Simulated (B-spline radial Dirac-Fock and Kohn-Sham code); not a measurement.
# Auger decay of the 3s hole in Cm⁺

System: the Cm⁺ ion, configuration [Rn] 5f6 6d1 7s2 (an excited configuration).

Method: one-electron (LDA, Dirac) transition rates at Dirac-Fock energies. Computed with an atomic code on a B-spline grid. Kinetic energies are configuration averages from the vacuum level; the two-hole energies are estimated from single-hole states.

```
transition  kinetic energy (eV)  width (meV)  share (%)
   M1-M2O2                35.58          354        1.8
   M1-M2O3                110.0          400        2.0
   M1-M3N3                216.4          719        3.6
   M1-M2O4                224.9          228        1.1
   M1-M2O5                236.4          293        1.5
   M1-M4N1                351.0          543        2.7
   M1-M3N5                558.2          519        2.6
   M1-M5N1                566.2          733        3.7
   M1-M4N3                833.9          211        1.1
   M1-M3N6                938.5         4290       21.6
   M1-M3N7                954.0         5130       25.8
   M1-M5N3               1049.5          253        1.3
   M1-M3O1               1059.2          235        1.2
   M1-M4N4               1123.4          185        0.9
   M1-M3O2               1135.0          245        1.2
   M1-M4N5               1176.4          219        1.1
   M1-M5N4               1336.6          255        1.3
   M1-M5N5               1392.9          338        1.7
   M1-M3O7               1459.7          183        0.9
   M1-M4N6               1560.3          207        1.0
   M1-M4N7               1572.7          198        1.0
   M1-M5N6               1772.9          254        1.3
   M1-M5N7               1789.4          372        1.9
   M1-N1N5               3721.5          208        1.0
```

Coster-Kronig rates are the weakest part of this model and often come out 1.5 to 2.5 times too large. The listed channels hold 83 % of the non-radiative rate. Summed by principal shells, of 19.9 eV in all: MMN 74.1 %, MMO 15.1 %, MNN 6.5 %, MMP 1.9 %, MNO 1.9 %, MNP 0.2 %.
